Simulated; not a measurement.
Input (BHLYP/def2-TZVPD):

Input:
```yaml
crystal:
  periodic: [false, false, false]
  atoms:
    - {symbol: N, position_ang: [0.31261472, 1.25451090, -0.39641471]}
    - {symbol: H, position_ang: [0.18725928, 0.25330699, -0.16296087]}
    - {symbol: H, position_ang: [-0.50712005, 1.58855477, -0.90975843]}
    - {symbol: H, position_ang: [1.14800761, 1.37990138, -0.97317105]}
    - {symbol: F, position_ang: [-0.35123797, -1.28732517, 0.42712043]}
    - {symbol: H, position_ang: [-0.26783118, -2.21185749, 0.50966478]}
    - {symbol: H, position_ang: [0.41252304, 1.79444460, 0.46704467]}
basis:
  gaussian:
    orbitals: def2-TZVPD
hamiltonian:
  xc: {name: BHLYP}
total_charge: 1
output: {forces: true}
```

Output:

```
Functional definition: BHLYP
integrals: 0.03 GiB planned
667 factors; their error is unknown
mean field: 0.31 GiB planned
mean field evaluation 1: about -4271.4508 eV, gradient 8.5e1 eV
mean field evaluation 2: about -4270.5229 eV, gradient 8.9e1 eV
mean field evaluation 4: about -4281.8707 eV, gradient 2.6e0 eV
mean field evaluation 8: about -4281.8818 eV, gradient 1.8e-2 eV
mean field evaluation 16: about -4281.9035 eV, gradient 6.0e-5 eV
mean field -4281.90345587 eV, -157.3570496250 hartree, gradient 6.0e-5 eV, S^2 0.000000; 0 other end points of the search recorded, 0 dependent functions left out
the calculation of the forces begins
reference -4281.90359723 eV, -157.3570548197 hartree; 10, 10 occupied and 112, 112 virtual orbitals, 667 factors
Total energy: -4281.90359723 eV, -157.3570548197 hartree
Atom 0 at     0.312615     1.254511    -0.396415 Å, force    -0.007597    -0.029963     0.009555 eV/Å
Atom 1 at     0.187259     0.253307    -0.162961 Å, force     0.049420     0.413017    -0.094774 eV/Å
Atom 2 at    -0.507120     1.588555    -0.909758 Å, force     0.302214    -0.121925     0.187493 eV/Å
Atom 3 at     1.148008     1.379901    -0.973171 Å, force    -0.307204    -0.047040     0.212233 eV/Å
Atom 4 at    -0.351238    -1.287325     0.427120 Å, force     0.060014    -0.665869     0.059489 eV/Å
Atom 5 at    -0.267831    -2.211857     0.509665 Å, force    -0.061450     0.649291    -0.056050 eV/Å
Atom 6 at     0.412523     1.794445     0.467045 Å, force    -0.035397    -0.197510    -0.317946 eV/Å
Dipole moment:     0.301813     0.674289    -0.302432 e Å
```

It need not be the lowest isomer of its formula.
